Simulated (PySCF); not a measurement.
PySCF input (B3LYP/def2-TZVPD):

```python
from pyscf import gto, scf, dft

mol = gto.M(
    atom='''
    F    -1.02012856   -0.25279695    0.03047619
    C    -0.03126398    0.59606588    0.00107136
    F     1.04097121   -0.14458031   -0.03119043
    ''',
    basis='def2-tzvpd',
    charge=0,
    spin=0,
    verbose=4,
)

mf = dft.RKS(mol, xc='b3lyp').density_fit(auxbasis='def2-universal-jkfit')
mf.grids.level = 3
mf.conv_tol = 1e-9
mf.max_cycle = 100
mf.max_memory = 1500
mf.kernel()
if not mf.converged:
    mf = mf.newton()
    mf.kernel(mf.make_rdm1())
mf.analyze()
```

Output:

```
PySCF version 2.14.0

[INPUT] verbose = 4
[INPUT] num. atoms = 3
[INPUT] num. electrons = 24
[INPUT] charge = 0
[INPUT] spin (= nelec alpha-beta = 2S) = 0
[INPUT] symmetry False subgroup None
[INPUT] Mole.unit = angstrom
[INPUT] Symbol           X                Y                Z      unit          X                Y                Z       unit  Magmom
[INPUT]  1 F     -1.020128560000  -0.252796950000   0.030476190000 AA   -1.927763590247  -0.477717000625   0.057591652420 Bohr   0.0
[INPUT]  2 C     -0.031263980000   0.596065880000   0.001071360000 AA   -0.059080359764   1.126401265398   0.002024576981 Bohr   0.0
[INPUT]  3 F      1.040971210000  -0.144580310000  -0.031190430000 AA    1.967150490457  -0.273217188905  -0.058941370407 Bohr   0.0

nuclear repulsion = 64.6006134041705
number of shells = 41
number of NR pGTOs = 162
number of NR cGTOs = 117
basis = def2-tzvpd
ecp = {}

******** <class 'pyscf.df.df_jk.DFRKS'> ********
method = DFRKS
initial guess = minao
damping factor = 0
level_shift factor = 0
DIIS = <class 'pyscf.scf.diis.CDIIS'>
diis_start_cycle = 1
diis_space = 8
diis_damp = 0
SCF conv_tol = 1e-09
SCF conv_tol_grad = None
SCF max_cycles = 100
direct_scf = False
XC library pyscf.dft.libxc version 7.1.2
    S. Lehtola, C. Steigemann, M. J. T. Oliveira, and M. A. L. Marques,  SoftwareX 7, 1–5 (2018)
XC functionals = b3lyp
    P. J. Stephens, F. J. Devlin, C. F. Chabalowski, and M. J. Frisch,  J. Phys. Chem. 98, 11623 (1994)
radial grids:
    Treutler-Ahlrichs [JCP 102, 346 (1995); DOI:10.1063/1.469408] (M4) radial grids

becke partition: Becke, JCP 88, 2547 (1988); DOI:10.1063/1.454033
pruning grids: <function nwchem_prune>
grids dens level: 3
symmetrized grids: False
atomic radii adjust function: <function treutler_atomic_radii_adjust>
small_rho_cutoff = 0
Set gradient conv threshold to 3.16228e-05
Initial guess from minao.
tot grids = 42648
******** <class 'pyscf.df.df.DF'> ********
auxbasis = def2-universal-jkfit
init E= -238.128635723952
  HOMO = -0.279234245731612  LUMO = -0.0860388388542432  gap/eV = 5.25711
cycle= 1 E= -237.738155565508  delta_E= 0.39  |g|= 0.661  |ddm|= 1.35
  HOMO = -0.348142857871053  LUMO = -0.146540842472973  gap/eV = 5.48587
cycle= 2 E= -237.585136983616  delta_E= 0.153  |g|= 1.21  |ddm|= 0.773
  HOMO = -0.32043511262798  LUMO = -0.107165462318513  gap/eV = 5.80336
cycle= 3 E= -237.807628792145  delta_E= -0.222  |g|= 0.0581  |ddm|= 0.483
  HOMO = -0.317578941298915  LUMO = -0.098743836164207  gap/eV = 5.95481
cycle= 4 E= -237.808140304443  delta_E= -0.000512  |g|= 0.0137  |ddm|= 0.0429
  HOMO = -0.320569973670025  LUMO = -0.101338163719078  gap/eV = 5.96560
cycle= 5 E= -237.808166599871  delta_E= -2.63e-05  |g|= 0.00306  |ddm|= 0.0102
  HOMO = -0.319692411011726  LUMO = -0.100557203577033  gap/eV = 5.96297
cycle= 6 E= -237.808168869568  delta_E= -2.27e-06  |g|= 0.00033  |ddm|= 0.00267
  HOMO = -0.319746797022404  LUMO = -0.100621145648041  gap/eV = 5.96271
cycle= 7 E= -237.808168889824  delta_E= -2.03e-08  |g|= 6.54e-05  |ddm|= 0.000247
  HOMO = -0.319752836701809  LUMO = -0.100627487635428  gap/eV = 5.96270
cycle= 8 E= -237.808168890529  delta_E= -7.05e-10  |g|= 1.72e-05  |ddm|= 4.94e-05
  HOMO = -0.31975313549432  LUMO = -0.10062763710506  gap/eV = 5.96271
Extra cycle  E= -237.808168890435  delta_E= 9.41e-11  |g|= 3.07e-05  |ddm|= 1.98e-05
converged SCF energy = -237.808168890435
**** SCF Summaries ****
Total Energy =                        -237.808168890434558
Nuclear Repulsion Energy =              64.600613404170460
One-electron Energy =                 -456.977868126061765
Two-electron Energy =                  154.569085831456732
Two-electron Coulomb Energy =          180.809368745730893
DFT Exchange-Correlation Energy =      -26.240282914274168
HOMO-LUMO gap [eV] =                     5.962708523495056
**** MO energy ****
MO #1   energy= -24.7708187219064  occ= 2
MO #2   energy= -24.7708039304525  occ= 2
MO #3   energy= -10.3873423191551  occ= 2
MO #4   energy= -1.35079222380668  occ= 2
MO #5   energy= -1.27560216436777  occ= 2
MO #6   energy= -0.720699077745305 occ= 2
MO #7   energy= -0.617676543303279 occ= 2
MO #8   energy= -0.570396203080668 occ= 2
MO #9   energy= -0.563206398197487 occ= 2
MO #10  energy= -0.494869901453328 occ= 2
MO #11  energy= -0.468192248251764 occ= 2
MO #12  energy= -0.31975313549432  occ= 2
MO #13  energy= -0.10062763710506  occ= 0
MO #14  energy= 0.0167383562859449 occ= 0
MO #15  energy= 0.045040541241811  occ= 0
MO #16  energy= 0.0647048348620354 occ= 0
MO #17  energy= 0.0674539280743085 occ= 0
MO #18  energy= 0.110977666022426  occ= 0
MO #19  energy= 0.114413766501237  occ= 0
MO #20  energy= 0.12240353172674   occ= 0
MO #21  energy= 0.140440884137155  occ= 0
MO #22  energy= 0.165093244445726  occ= 0
MO #23  energy= 0.207685435478496  occ= 0
MO #24  energy= 0.249905235675075  occ= 0
MO #25  energy= 0.271052487942156  occ= 0
MO #26  energy= 0.294036129557345  occ= 0
MO #27  energy= 0.299247353242942  occ= 0
MO #28  energy= 0.307175200971282  occ= 0
MO #29  energy= 0.317195429819788  occ= 0
MO #30  energy= 0.332749658935373  occ= 0
MO #31  energy= 0.354429791446113  occ= 0
MO #32  energy= 0.404385829254354  occ= 0
MO #33  energy= 0.407108744549544  occ= 0
MO #34  energy= 0.466326593328262  occ= 0
MO #35  energy= 0.521895750601045  occ= 0
MO #36  energy= 0.523420885416972  occ= 0
MO #37  energy= 0.569634303128064  occ= 0
MO #38  energy= 0.583751510606243  occ= 0
MO #39  energy= 0.601737397865963  occ= 0
MO #40  energy= 0.623411632802371  occ= 0
MO #41  energy= 0.660399470514122  occ= 0
MO #42  energy= 0.736793259140023  occ= 0
MO #43  energy= 0.738331371314162  occ= 0
MO #44  energy= 0.806644983282681  occ= 0
MO #45  energy= 0.826758973834646  occ= 0
MO #46  energy= 0.875232477559337  occ= 0
MO #47  energy= 0.93852425757153   occ= 0
MO #48  energy= 0.97661768675856   occ= 0
MO #49  energy= 0.987592148532856  occ= 0
MO #50  energy= 1.00418887628135   occ= 0
MO #51  energy= 1.07485570910684   occ= 0
MO #52  energy= 1.09701803423679   occ= 0
MO #53  energy= 1.10843109474188   occ= 0
MO #54  energy= 1.17972576481801   occ= 0
MO #55  energy= 1.19401155563137   occ= 0
MO #56  energy= 1.32634139351987   occ= 0
MO #57  energy= 1.53065014708422   occ= 0
MO #58  energy= 1.55823214375618   occ= 0
MO #59  energy= 2.07200207791785   occ= 0
MO #60  energy= 2.07564600435126   occ= 0
MO #61  energy= 2.08414213001408   occ= 0
MO #62  energy= 2.10997225687934   occ= 0
MO #63  energy= 2.11709321625133   occ= 0
MO #64  energy= 2.19166056894008   occ= 0
MO #65  energy= 2.21274353821141   occ= 0
MO #66  energy= 2.24569110311617   occ= 0
MO #67  energy= 2.36152988025749   occ= 0
MO #68  energy= 2.42175066623603   occ= 0
MO #69  energy= 2.56492357085029   occ= 0
MO #70  energy= 2.66220915875196   occ= 0
MO #71  energy= 2.84677241766359   occ= 0
MO #72  energy= 2.99414060143491   occ= 0
MO #73  energy= 3.02988601922467   occ= 0
MO #74  energy= 3.03550652129406   occ= 0
MO #75  energy= 3.08899961782716   occ= 0
MO #76  energy= 3.17566415925189   occ= 0
MO #77  energy= 3.17927013857362   occ= 0
MO #78  energy= 3.23427701138459   occ= 0
MO #79  energy= 3.2371420745138    occ= 0
MO #80  energy= 3.2657341483661    occ= 0
MO #81  energy= 3.44951691104827   occ= 0
MO #82  energy= 3.62822142486293   occ= 0
MO #83  energy= 3.66667135999132   occ= 0
MO #84  energy= 3.77527974648125   occ= 0
MO #85  energy= 3.85009784784918   occ= 0
MO #86  energy= 3.89560357718984   occ= 0
MO #87  energy= 4.01548514146905   occ= 0
MO #88  energy= 4.07994978505812   occ= 0
MO #89  energy= 5.21317806823635   occ= 0
MO #90  energy= 5.22141682490137   occ= 0
MO #91  energy= 6.78199485848297   occ= 0
MO #92  energy= 6.78751729543741   occ= 0
MO #93  energy= 6.78817013157225   occ= 0
MO #94  energy= 6.78932055366378   occ= 0
MO #95  energy= 6.79252940317937   occ= 0
MO #96  energy= 6.86510049845189   occ= 0
MO #97  energy= 6.91058997105538   occ= 0
MO #98  energy= 7.02000739084532   occ= 0
MO #99  energy= 7.1476327636667    occ= 0
MO #100 energy= 7.19150060120291   occ= 0
MO #101 energy= 7.28468145794058   occ= 0
MO #102 energy= 7.32174578488539   occ= 0
MO #103 energy= 7.45498895447498   occ= 0
MO #104 energy= 7.61183376116771   occ= 0
MO #105 energy= 8.38012357524559   occ= 0
MO #106 energy= 8.40956246515067   occ= 0
MO #107 energy= 8.41999685609729   occ= 0
MO #108 energy= 8.42378463396719   occ= 0
MO #109 energy= 8.70730580033127   occ= 0
MO #110 energy= 8.71010769580961   occ= 0
MO #111 energy= 8.71282888908546   occ= 0
MO #112 energy= 8.91080237178978   occ= 0
MO #113 energy= 9.14526583913618   occ= 0
MO #114 energy= 9.22990272223812   occ= 0
MO #115 energy= 22.2659359480914   occ= 0
MO #116 energy= 57.0945175426067   occ= 0
MO #117 energy= 57.1172437696485   occ= 0
 ** Mulliken pop on meta-lowdin orthogonal AOs  **
 ** Mulliken pop  **
pop of  0 F 1s            1.99996
pop of  0 F 2s            1.81842
pop of  0 F 3s            0.00586
pop of  0 F 4s            0.00276
pop of  0 F 5s            0.00195
pop of  0 F 6s            0.00112
pop of  0 F 2px           1.73702
pop of  0 F 2py           1.78344
pop of  0 F 2pz           1.79677
pop of  0 F 3px           0.00276
pop of  0 F 3py           0.00219
pop of  0 F 3pz           0.00120
pop of  0 F 4px           0.00071
pop of  0 F 4py           0.00110
pop of  0 F 4pz           0.00056
pop of  0 F 5px           0.00032
pop of  0 F 5py           0.00109
pop of  0 F 5pz           0.00030
pop of  0 F 3dxy          0.00507
pop of  0 F 3dyz          0.00072
pop of  0 F 3dz^2         0.00175
pop of  0 F 3dxz          0.00129
pop of  0 F 3dx2-y2       0.00188
pop of  0 F 4dxy          0.00144
pop of  0 F 4dyz          0.00009
pop of  0 F 4dz^2         0.00070
pop of  0 F 4dxz          0.00010
pop of  0 F 4dx2-y2       0.00039
pop of  0 F 5dxy          0.00023
pop of  0 F 5dyz          0.00012
pop of  0 F 5dz^2         0.00024
pop of  0 F 5dxz          0.00005
pop of  0 F 5dx2-y2       0.00043
pop of  0 F 4f-3          0.00022
pop of  0 F 4f-2          0.00007
pop of  0 F 4f-1          0.00005
pop of  0 F 4f+0          0.00003
pop of  0 F 4f+1          0.00008
pop of  0 F 4f+2          0.00001
pop of  0 F 4f+3          0.00013
pop of  1 C 1s            1.99990
pop of  1 C 2s            1.55638
pop of  1 C 3s            0.02533
pop of  1 C 4s            0.00100
pop of  1 C 5s            0.00025
pop of  1 C 6s            0.00006
pop of  1 C 2px           0.56895
pop of  1 C 2py           1.06364
pop of  1 C 2pz           0.38515
pop of  1 C 3px           0.01454
pop of  1 C 3py           0.00606
pop of  1 C 3pz           0.00387
pop of  1 C 4px           0.00167
pop of  1 C 4py           0.00113
pop of  1 C 4pz           0.00017
pop of  1 C 3dxy          0.00468
pop of  1 C 3dyz          0.00366
pop of  1 C 3dz^2         0.00520
pop of  1 C 3dxz          0.00363
pop of  1 C 3dx2-y2       0.00467
pop of  1 C 4dxy          0.00014
pop of  1 C 4dyz          0.00004
pop of  1 C 4dz^2         0.00015
pop of  1 C 4dxz          0.00012
pop of  1 C 4dx2-y2       0.00067
pop of  1 C 5dxy          0.00048
pop of  1 C 5dyz          0.00019
pop of  1 C 5dz^2         0.00007
pop of  1 C 5dxz          0.00017
pop of  1 C 5dx2-y2       0.00076
pop of  1 C 4f-3          0.00072
pop of  1 C 4f-2          0.00026
pop of  1 C 4f-1          0.00028
pop of  1 C 4f+0          0.00026
pop of  1 C 4f+1          0.00014
pop of  1 C 4f+2          0.00002
pop of  1 C 4f+3          0.00040
pop of  2 F 1s            1.99996
pop of  2 F 2s            1.81842
pop of  2 F 3s            0.00586
pop of  2 F 4s            0.00276
pop of  2 F 5s            0.00195
pop of  2 F 6s            0.00112
pop of  2 F 2px           1.69993
pop of  2 F 2py           1.82057
pop of  2 F 2pz           1.79674
pop of  2 F 3px           0.00256
pop of  2 F 3py           0.00240
pop of  2 F 3pz           0.00120
pop of  2 F 4px           0.00081
pop of  2 F 4py           0.00101
pop of  2 F 4pz           0.00056
pop of  2 F 5px           0.00041
pop of  2 F 5py           0.00101
pop of  2 F 5pz           0.00030
pop of  2 F 3dxy          0.00459
pop of  2 F 3dyz          0.00053
pop of  2 F 3dz^2         0.00175
pop of  2 F 3dxz          0.00148
pop of  2 F 3dx2-y2       0.00236
pop of  2 F 4dxy          0.00128
pop of  2 F 4dyz          0.00008
pop of  2 F 4dz^2         0.00070
pop of  2 F 4dxz          0.00011
pop of  2 F 4dx2-y2       0.00054
pop of  2 F 5dxy          0.00028
pop of  2 F 5dyz          0.00010
pop of  2 F 5dz^2         0.00024
pop of  2 F 5dxz          0.00006
pop of  2 F 5dx2-y2       0.00038
pop of  2 F 4f-3          0.00025
pop of  2 F 4f-2          0.00006
pop of  2 F 4f-1          0.00004
pop of  2 F 4f+0          0.00003
pop of  2 F 4f+1          0.00009
pop of  2 F 4f+2          0.00001
pop of  2 F 4f+3          0.00010
 ** Mulliken atomic charges  **
charge of    0F =     -0.17261
charge of    1C =      0.34523
charge of    2F =     -0.17262
Dipole moment(X, Y, Z, Debye):  0.03072, -0.58684, -0.00106
```
